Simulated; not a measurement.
Geometry optimisation, DFT PBE, scalar-relativistic, plane waves, PAW.

The input (input.yaml):

```yaml
crystal:
  lattice:
    - [5.048742, 0.0, 0.0]
    - [0.0, 10.097485, 0.0]
    - [0.0, 0.0, 16.379219]
  atoms:
    - { symbol: H, position: [0.4277868, 0.0, 0.061053] }
    - { symbol: H, position: [0.0722132, 0.0, 0.061053] }
    - { symbol: H, position: [0.9277868, 0.0, 0.061053] }
    - { symbol: H, position: [0.5722132, 0.0, 0.061053] }
    - { symbol: H, position: [0.4277868, 0.25, 0.061053] }
    - { symbol: H, position: [0.0722132, 0.25, 0.061053] }
    - { symbol: H, position: [0.9277868, 0.25, 0.061053] }
    - { symbol: H, position: [0.5722132, 0.25, 0.061053] }
    - { symbol: H, position: [0.4277868, 0.5, 0.061053] }
    - { symbol: H, position: [0.0722132, 0.5, 0.061053] }
    - { symbol: H, position: [0.9277868, 0.5, 0.061053] }
    - { symbol: H, position: [0.5722132, 0.5, 0.061053] }
    - { symbol: H, position: [0.4277868, 0.75, 0.061053] }
    - { symbol: H, position: [0.0722132, 0.75, 0.061053] }
    - { symbol: H, position: [0.9277868, 0.75, 0.061053] }
    - { symbol: H, position: [0.5722132, 0.75, 0.061053] }
    - { symbol: C, position: [0.25, 0.0, 0.0998033] }
    - { symbol: C, position: [0.75, 0.0, 0.0998033] }
    - { symbol: C, position: [0.25, 0.25, 0.0998033] }
    - { symbol: C, position: [0.75, 0.25, 0.0998033] }
    - { symbol: C, position: [0.25, 0.5, 0.0998033] }
    - { symbol: C, position: [0.75, 0.5, 0.0998033] }
    - { symbol: C, position: [0.25, 0.75, 0.0998033] }
    - { symbol: C, position: [0.75, 0.75, 0.0998033] }
    - { symbol: C, position: [0.25, 0.125, 0.1542931] }
    - { symbol: C, position: [0.75, 0.125, 0.1542931] }
    - { symbol: C, position: [0.25, 0.375, 0.1542931] }
    - { symbol: C, position: [0.75, 0.375, 0.1542931] }
    - { symbol: C, position: [0.25, 0.625, 0.1542931] }
    - { symbol: C, position: [0.75, 0.625, 0.1542931] }
    - { symbol: C, position: [0.25, 0.875, 0.1542931] }
    - { symbol: C, position: [0.75, 0.875, 0.1542931] }
    - { symbol: C, position: [0.0, 0.125, 0.2087829] }
    - { symbol: C, position: [0.5, 0.125, 0.2087829] }
    - { symbol: C, position: [0.0, 0.375, 0.2087829] }
    - { symbol: C, position: [0.5, 0.375, 0.2087829] }
    - { symbol: C, position: [0.0, 0.625, 0.2087829] }
    - { symbol: C, position: [0.5, 0.625, 0.2087829] }
    - { symbol: C, position: [0.0, 0.875, 0.2087829] }
    - { symbol: C, position: [0.5, 0.875, 0.2087829] }
    - { symbol: C, position: [0.0, 0.0, 0.2632726] }
    - { symbol: C, position: [0.5, 0.0, 0.2632726] }
    - { symbol: C, position: [0.0, 0.25, 0.2632726] }
    - { symbol: C, position: [0.5, 0.25, 0.2632726] }
    - { symbol: C, position: [0.0, 0.5, 0.2632726] }
    - { symbol: C, position: [0.5, 0.5, 0.2632726] }
    - { symbol: C, position: [0.0, 0.75, 0.2632726] }
    - { symbol: C, position: [0.5, 0.75, 0.2632726] }
    - { symbol: C, position: [0.25, 0.0484534, 0.3116571] }
    - { symbol: C, position: [0.75, 0.0484534, 0.3116571] }
    - { symbol: C, position: [0.25, 0.2015466, 0.3116571] }
    - { symbol: C, position: [0.75, 0.2015466, 0.3116571] }
    - { symbol: C, position: [0.25, 0.5484534, 0.3116571] }
    - { symbol: C, position: [0.75, 0.5484534, 0.3116571] }
    - { symbol: C, position: [0.25, 0.7015466, 0.3116571] }
    - { symbol: C, position: [0.75, 0.7015466, 0.3116571] }
    - { symbol: F, position: [0.75, 0.0014561, 0.3894703] }
    - { symbol: F, position: [0.25, 0.2485439, 0.3894703] }
    - { symbol: F, position: [0.75, 0.2485439, 0.3894703] }
    - { symbol: F, position: [0.25, 0.5014561, 0.3894703] }
    - { symbol: F, position: [0.75, 0.5014561, 0.3894703] }
    - { symbol: F, position: [0.25, 0.7485439, 0.3894703] }
    - { symbol: F, position: [0.75, 0.7485439, 0.3894703] }
    - { symbol: Si, position: [0.9138492, 0.6424637, 0.4547969], spin: 1.0 }
    - { symbol: F, position: [0.745935, 0.7363793, 0.5130415] }
    - { symbol: F, position: [1.0817634, 0.5485481, 0.5130415] }
magnetization:
  spin_polarized: true
basis:
  ecutwfc: 420.0
kpoints:
  mp_grid: { grid: [2, 1, 1] }
hamiltonian:
  xc: pbe
  pseudopotentials: { kind: paw, paw: { folder: soft_1 } }
scf:
  occupations: { method: gaussian, width: 0.05 }
  lower_state_search: "off"
relax:
  f_tol: 0.03
  max_steps: 60
  adjacent_minimum: "off"
  constraints:
    - { sites: [0, 1, 2, 3, 4, 5, 6, 7, 8, 9, 10, 11, 12, 13, 14, 15, 16, 17, 18, 19, 20, 21, 22, 23, 24, 25, 26, 27, 28, 29, 30, 31] }
output:
  write_density: true
  write_potential: true
  elf: true
  volumetric_format: npy
```

Run as:

```bash
$ dft run input.yaml --threads 4 --pin off --max-ram 10240MiB --backend cpu --events-out ev --progress --plain --runs-dir out
```

Where does it end, and by what steps?

The forces met the threshold. The force dipped under the threshold on the way, but the program's further checks kept it going. Limits of this set-up: coarse k mesh, thin slab, slab without dipole correction, no dispersion correction for a molecule that may bind weakly, a typed lattice constant that wasn't relaxed here. After 29 steps the energy has fallen by 7.675 eV; F66 moved furthest, 3.16 Å. Parted: F63–Si64 (1.73 → 4.16 Å).

```json
{"step": "0", "energy less start (eV)": "0.0000", "largest force component (eV/Å)": "3.995", "accepted": "yes"}
{"step": "2", "energy less start (eV)": "-4.7574", "largest force component (eV/Å)": "2.421", "accepted": "yes"}
{"step": "4", "energy less start (eV)": "-6.3362", "largest force component (eV/Å)": "1.474", "accepted": "yes"}
{"step": "6", "energy less start (eV)": "-7.0553", "largest force component (eV/Å)": "1.078", "accepted": "yes"}
{"step": "8", "energy less start (eV)": "-7.4487", "largest force component (eV/Å)": "0.532", "accepted": "yes"}
{"step": "10", "energy less start (eV)": "-7.5850", "largest force component (eV/Å)": "0.145", "accepted": "yes"}
{"step": "12", "energy less start (eV)": "-7.6255", "largest force component (eV/Å)": "0.064", "accepted": "yes"}
{"step": "14", "energy less start (eV)": "-7.6443", "largest force component (eV/Å)": "0.269", "accepted": "yes"}
{"step": "16", "energy less start (eV)": "-7.6620", "largest force component (eV/Å)": "0.128", "accepted": "yes"}
{"step": "18", "energy less start (eV)": "-7.6647", "largest force component (eV/Å)": "0.458", "accepted": "no"}
{"step": "20", "energy less start (eV)": "-7.6702", "largest force component (eV/Å)": "0.014", "accepted": "yes"}
{"step": "22", "energy less start (eV)": "-7.6722", "largest force component (eV/Å)": "0.201", "accepted": "yes"}
{"step": "24", "energy less start (eV)": "-7.6360", "largest force component (eV/Å)": "0.994", "accepted": "no"}
{"step": "26", "energy less start (eV)": "-7.6744", "largest force component (eV/Å)": "0.024", "accepted": "yes"}
{"step": "28", "energy less start (eV)": "-7.6747", "largest force component (eV/Å)": "0.011", "accepted": "yes"}
{"step": "29", "energy less start (eV)": "-7.6747", "largest force component (eV/Å)": "0.011", "accepted": "yes"}
```

```xyz
66
Lattice="5.0487 0.0000 0.0000 0.0000 10.0975 0.0000 0.0000 0.0000 16.3792" Properties=species:S:1:pos:R:3
H 2.160 0.000 1.000
H 0.365 0.000 1.000
H 4.684 0.000 1.000
H 2.889 0.000 1.000
H 2.160 2.524 1.000
H 0.365 2.524 1.000
H 4.684 2.524 1.000
H 2.889 2.524 1.000
H 2.160 5.049 1.000
H 0.365 5.049 1.000
H 4.684 5.049 1.000
H 2.889 5.049 1.000
H 2.160 7.573 1.000
H 0.365 7.573 1.000
H 4.684 7.573 1.000
H 2.889 7.573 1.000
C 1.262 0.000 1.635
C 3.787 0.000 1.635
C 1.262 2.524 1.635
C 3.787 2.524 1.635
C 1.262 5.049 1.635
C 3.787 5.049 1.635
C 1.262 7.573 1.635
C 3.787 7.573 1.635
C 1.262 1.262 2.527
C 3.787 1.262 2.527
C 1.262 3.787 2.527
C 3.787 3.787 2.527
C 1.262 6.311 2.527
C 3.787 6.311 2.527
C 1.262 8.835 2.527
C 3.787 8.835 2.527
C -0.004 1.265 3.357
C 2.528 1.265 3.357
C 0.003 3.785 3.492
C 2.522 3.785 3.492
C 0.001 6.311 3.361
C 2.524 6.311 3.360
C -0.002 8.835 3.482
C 2.526 8.835 3.482
C 0.002 0.061 4.330
C 2.522 0.061 4.331
C 0.000 2.447 4.334
C 2.525 2.447 4.334
C 0.002 5.123 4.334
C 2.523 5.123 4.334
C -0.001 7.506 4.321
C 2.525 7.506 4.321
C 1.262 0.457 5.048
C 3.787 0.439 5.137
C 1.262 2.037 5.145
C 3.787 2.075 5.137
C 1.262 5.506 5.147
C 3.787 5.496 5.135
C 1.262 7.156 5.127
C 3.787 7.132 5.132
F 3.787 -0.006 6.427
F 1.262 2.477 6.444
F 3.787 2.527 6.422
F 1.262 5.062 6.434
F 3.786 5.050 6.423
F 1.262 7.685 6.389
F 3.786 7.575 6.420
Si 4.738 6.009 10.153
F 3.440 6.826 10.710
F 5.182 5.256 11.535
```

Whether the end is a true minimum wasn't checked by a vibrational analysis.

Run time: 12 min on 4 threads of Arm Neoverse V1, with other jobs on the host, peak memory 3.3 GiB.
